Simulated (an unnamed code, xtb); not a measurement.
**Ranking isomers of CHClFTe**

4 gas-phase structures of CHClFTe, found in a search over its isomers (lower ones may exist). Each was relaxed with GFN2-xTB; where two conformers were screened, the lower at r2SCAN-D4/def2-SVP is listed:

A. `F[CH][Te]Cl`, a doublet
B. `F[Te][CH]Cl`, a doublet
C. `F[C](Cl)[TeH]`, a doublet
D. `F[C@H](Cl)[Te]`, a doublet

Estimate their order in r2SCAN-D4/def2-SVP energy at these geometries, lowest first.

Calculated order at r2SCAN-D4/def2-SVP: D (0.0), A (14.4), B (22.7), C (23.3) kcal/mol. Less than 1 kcal/mol parts B and C, so the order within that pair means little.

Energies above the lowest of each column, in kcal/mol; the last columns are at PBE0-D3(BJ)/def2-SVP geometries and were run for some of them only (a dash: not run or not comparable):

| structure | GFN2-xTB | HF/STO-3G | r2SCAN-D4/def2-SVP | PBE0-D3(BJ)/def2-SVP | CCSD(T)/def2-SVP + ΔMP2/def2-TZVPP |
| --- | --- | --- | --- | --- | --- |
| D | 0.0 | 0.0 | 0.0 | 0.0 | 0.0 |
| A | 2.4 | 4.8 | 14.4 | 13.7 | 15.4 |
| B | 4.5 | 46.5 | 22.7 | – | – |
| C | 17.0 | 24.3 | 23.3 | – | – |

Every level run on D puts it lowest or level with the lowest. Flexible structures stand in one conformer each, not always the lowest. Frequencies (PBE0-D3(BJ)/def2-SVP) were run for A, D alone. The ΔMP2 step shifts differences by up to 4.2 kcal/mol, which makes them less sure. Open shells are spin-unrestricted, some with notable spin contamination. Atoms past krypton carry core potentials in the def2 sets, without spin–orbit terms. ΔMP2 is the change of the MP2 energy from the smaller to the larger basis.

Over these structures GFN2-xTB departs from r2SCAN-D4/def2-SVP by 6.0 kcal/mol on average once a common shift is removed. The r2SCAN-D4/def2-SVP energy: about 9 s on a shared host (unnamed code, xtb 6.7.1).

Hardware for the timed runs behind this: one thread of AMD EPYC (Zen 3). The machines were shared with other jobs. The unnamed code was a development build.
